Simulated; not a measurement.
Ag(CO)(SMe) (C2H3AgOS), relaxed as a singlet with RKS PBE0-D4/def2-SVP, starting from the GFN2-xTB geometry. Force threshold 0.02 eV/Å.

In the def2 sets Ag takes a core potential; there is no spin–orbit coupling.

Start:

```xyz
8

Ag   -1.571   -0.612    0.076
C    -3.345   -0.206    0.975
O    -3.555    0.548    1.804
S     0.432    0.525    0.418
C     1.804   -0.002   -0.671
H     1.510    0.077   -1.712
H     2.105   -1.015   -0.425
H     2.619    0.686   -0.465
```

Question: Estimate the energy that the relaxation releases and the steps that it takes.

Answer: 0.56 eV, in 18 steps; 36 s on 4 threads of Arm Neoverse V2 on a shared host. No frequencies were taken in this run, so the end may be a saddle point.

Question: Does the start keep its bonding?

Answer: By distances, no bond broke or formed. The bond that changes most is Ag1–S4, from 2.33 to 2.31 Å (atoms count from 1).

Question: Predict the relaxed structure.

Answer: 
```xyz
8

Ag   -1.134    0.299    0.880
C    -3.116   -0.089    1.026
O    -4.220   -0.316    1.092
S     1.117    0.789    0.794
C     1.723   -0.046   -0.714
H     1.235    0.332   -1.623
H     1.596   -1.137   -0.664
H     2.799    0.167   -0.791
```
Bond lengths: 1 × Ag–C 2.02 Å; 1 × C–O 1.13 Å; 1 × C–S 1.83 Å; 1 × Ag–S 2.31 Å; 3 × C–H 1.10 Å.
